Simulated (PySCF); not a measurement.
CH4B2 (charge 0, multiplicity 1)

The numbers are results of B3LYP-D3(BJ)/def2-TZVP (PySCF), not measurements. In this run the bonds changed from the drawn structure B=CB.

- HOMO = -8.04 eV
- dipole moment = 0.48 D
- LUMO = -0.31 eV
- HOMO–LUMO gap = 7.73 eV
- total energy = -2454.96 eV
- cost = roughly 12 core-seconds

```xyz
7

B      0.7418    -0.4755     0.0112
C      0.2986     0.8670     0.2366
B     -0.8670     0.1119    -0.1109
H      1.6022    -1.2828    -0.0312
H      0.6361     1.8481     0.5049
H     -0.3827    -1.1114    -0.3036
H     -2.0290     0.0427    -0.3070
```
